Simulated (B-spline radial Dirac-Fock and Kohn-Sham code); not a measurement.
The computed values come from a B-spline atomic structure program: independent-particle radiative and Coulomb Auger rates from relativistic LDA hole-state orbitals, with Dirac-Fock energies. Free neutral atoms.

Task: Order these holes by fluorescence yield, smallest first.
A. Os M5 (3d5/2)
B. S L2 (2p1/2)
C. Lu L3 (2p3/2)
D. Ag M4 (3d3/2)
E. Rf M4 (3d3/2)

Result: B (0.000167), D (0.000249), A (0.0213), E (0.0764), C (0.231).
